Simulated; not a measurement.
The multiplicity was assumed; other spin states weren't computed.

B3LYP has the VWN-RPA correlation part, as in Gaussian. 

**H15N3NiO3 (charge +2) (charge 2, multiplicity 3)**

The numbers are results of an electronic-structure code with B3LYP-D3(BJ)/def2-TZVP // PBE-D3(BJ)/def2-SVP, not measurements.

```
Item                                                           Value
-------------------------------------  -----------------------------
highest occupied spin orbital                              -15.27 eV
charge on the central atom (Mulliken)                         0.72 e
total energy                                            -51895.98 eV
cost                                   very roughly 120 core-seconds
```

```xyz
22

Ni     0.0008     0.0070    -0.0058
N      2.0909    -0.1628    -0.0697
H      2.6828     0.5503     0.3863
H      2.4180    -1.0678     0.3044
H      2.3827    -0.1665    -1.0608
N     -2.0929    -0.1011    -0.0597
H     -2.3731    -1.0876     0.0660
H     -2.6615     0.4394     0.6119
H     -2.4564     0.1627    -0.9894
N      0.0288     2.1059     0.0447
H      0.0416     2.4442     1.0208
H      0.8455     2.5565    -0.3997
H     -0.7914     2.5666    -0.3821
O     -0.1029    -2.1593     0.0917
H      0.2107    -2.8821    -0.4883
H     -0.0842    -2.5244     0.9995
O     -0.0033    -0.2167     2.1289
H      0.7777    -0.1106     2.7089
H     -0.7711    -0.0767     2.7193
O      0.0364    -0.0917    -2.1536
H     -0.2785    -0.8434    -2.6949
H      0.0996     0.6582    -2.7784
```
Charge +2, spin multiplicity 3.
